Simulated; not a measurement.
Values are calculated unless marked as measured or tabulated.
The iodine ion I+, configuration [Kr] 4d10 5s2 5p4 (the NIST ground configuration). Code: a radial shooting solver on a logarithmic mesh with Libxc functionals. Model: scalar-relativistic Kohn-Sham, MS2 meta-GGA, spin-unpolarised, spherical densities, finite nucleus; meta-GGA in the generalised Kohn-Sham scheme; Fermi nuclear charge, rms radius 4.75 fm.

Normalised radial functions P(r) = r R(r), r in bohr:

```
   r/bohr * 3p, o 4d (the largest magnitude, 1.97, reaches the edge; | marks zero, & curves that meet)
 0.002976                             &
 0.003409                             &
 0.003937                             &
 0.004547                             o*
 0.005252                             o*
 0.006065                             o*
 0.007004                             o*
 0.008025                             o*
 0.009268                             o *
   0.0107                             o *
  0.01236                             o  *
  0.01428                             o   *
  0.01649                             o   *
  0.01889                             o    *
  0.02181                             o      *
  0.02519                             o       *
  0.02909                             o        *
   0.0336                             |o         *
   0.0385                             |o          *
  0.04446                             |o            *
  0.05134                             | o            *
   0.0593                             | o            *
  0.06848                             |  o           *
  0.07909                             |   o         *
  0.09061                             |    o     *
   0.1046                             |     o*
   0.1208                             | *    o
   0.1396                         *   |       o
   0.1612                  *          |       o
   0.1861           *                 |        o
   0.2133      *                      |       o
   0.2463   *                         |      o
   0.2844  *                          |    o
   0.3285    *                        | o
   0.3794       *                   o |
   0.4346            *          o     |
    0.502                 * o         |
   0.5797                o    *       |
   0.6695              o          *   |
   0.7732             o             * |
    0.893              o             *|
    1.023               o             *
    1.181                  o          *
    1.364                    o        *
    1.576                       o     *
     1.82                         o   *
    2.102                           o *
    2.408                            o*
    2.781                            o*
    3.212                             &
    3.709                             &
    4.284                             &
    4.947                             &
    5.668                             &
    6.546                             &
    7.559                             &
```

3p: eigenvalue -873.33 eV, 1 radial node at r = 0.126 bohr, <r> = 0.312 bohr, 90 % of the charge inside 0.467 bohr. 4d: eigenvalue -60.239 eV, 1 radial node at r = 0.354 bohr, <r> = 0.919 bohr, 90 % of the charge inside 1.40 bohr.

The calculation behind this took 0.1 s of wall time on one thread (processor not recorded).
